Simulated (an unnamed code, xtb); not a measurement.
# Relative energy of two isomers of C2H7FSi3

Structure I: `C#C[SiH2][Si@@H](F)[SiH3]`, a singlet. Structure II: `C#C[Si@@H](F)[SiH2][SiH3]`, a singlet. Both are isolated molecules in the gas phase, relaxed with B3LYP/def2-SVP, each in the lowest conformer that the search found.

Q: Estimate which is lower in electronic energy at CCSD(T)/def2-SVP + ΔMP2/def2-TZVPP, and by roughly how much.

A: The CCSD(T)/def2-SVP + ΔMP2/def2-TZVPP calculation puts structure II lower, by 0.173 eV.

The same difference at several levels:

```tsv
level	geometry	E(II) − E(I) (eV)	departure from the last row (eV)	job, with rough time for the two
GFN2-xTB	GFN2-xTB	+0.107	+0.280	optimisation
HF/STO-3G	GFN2-xTB	−0.194	−0.021	single point, 0.84 s
r2SCAN-D4/def2-SVP	GFN2-xTB	−0.242	−0.069	single point, 5.4 s
B3LYP/def2-SVP	B3LYP/def2-SVP	−0.163	+0.010	optimisation, 1.9 min
HF/def2-SVP	B3LYP/def2-SVP	−0.159	+0.014	part of the CCSD(T) run
MP2/def2-SVP	B3LYP/def2-SVP	−0.211	−0.038	part of the CCSD(T) run
CCSD(T)/def2-SVP	B3LYP/def2-SVP	−0.197	−0.024	single point
CCSD(T)/def2-SVP + ΔMP2/def2-TZVPP	B3LYP/def2-SVP	−0.173		single point, 65 s
```

As drawn, both hold the same kinds of bond in the same numbers.

GFN2-xTB puts the two in the other order. The largest departure from CCSD(T)/def2-SVP + ΔMP2/def2-TZVPP is that of GFN2-xTB, 0.280 eV. A small imaginary or near-zero mode remains, so no thermal terms are given. The last row adds to CCSD(T) the change of the MP2 difference between the two basis sets, here +0.024 eV.

The correlated steps freeze 18 core orbitals. Programs: unnamed code, xtb 6.7.1; the last row on 2 threads of Intel(R) Xeon(R) Platinum 8259CL CPU @ 2.50GHz (Skylake/Cascade Lake) on a shared host.
